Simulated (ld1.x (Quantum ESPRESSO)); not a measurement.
## Transferability test, TM potential for Cd (Z = 48)

ld1.x (Quantum ESPRESSO) 7.5 input, shortened:

```
&input
   title='Cd', zed=48., rel=2, dft='BLYP', iswitch=3,
   config='[Kr] 4d10 5s2 5p0', rel_dist='average'
 /
 &inputp
   pseudotype=2, tm=.true., lloc=-1, rcloc=1.45,
   nlcc=.true.
 /
3
4S  1  0   2.00   0.00  1.50  1.50  0.0
4P  2  1   6.00   0.00  1.35  1.35  0.0
4D  3  2  10.00   0.00  1.30  1.30  0.0
 &test
   configts(1)='4s2 4p6 4d10 5s2 5p0'
 /
```

Open shells are filled in proportion to 2j + 1 (rel_dist='average').

Occupied shells without a wave of their own: 5s. They enter only through the test configuration that unscreens the potential, and ld1.x also counts them in the model core charge.

Energies are relative to the spin-unpolarised reference configuration 4s2 4p6 4d10 5s2 5p0; without spin polarisation the order of configurations can differ from experiment. Not all tests gave a result: 2 of 7 tests not solved or not reliable. Left out of the table: 4s2 4p6 4d10 5s0 5p1 (solver errors, printed error -1.2 eV); 4s2 4p6 4d10 5s0 5p2 (solver errors, printed error -9.5 eV).

ld1.x takes every shell without a wave as core, so the model core holds the 5s electrons as well and exchange and correlation see them twice. This cancels in the reference configuration, but the file is broken for other ones, and its errors say nothing about a proper core correction.

| valence configuration | charge | ΔE all-electron (eV) | error AE − PS (meV) |
| --- | --- | --- | --- |
| 4s2 4p6 4d10 5s1 5p0 | +1 | 9.320 | +42 |
| 4s2 4p6 4d10 5s0 5p0 | +2 | 26.619 | -39 |
| 4s2 4p6 4d9 5s0 5p0 | +3 | 64.515 | -96 |
| 4s1 4p6 4d10 5s2 5p0 | +1 | 113.306 | -36 |
| 4s2 4p6 4d10 5s1.5 5p0 | +0.5 | 3.720 | +35 |

Note: ghost state, extra bound levels that the all-electron valence spectrum of the same l lacks: p3/2 at -28.1 eV. A true bound ghost makes a file unfit for plane-wave use.

The run behind this needed 1.7 s (wall time) on one thread (processor not recorded).
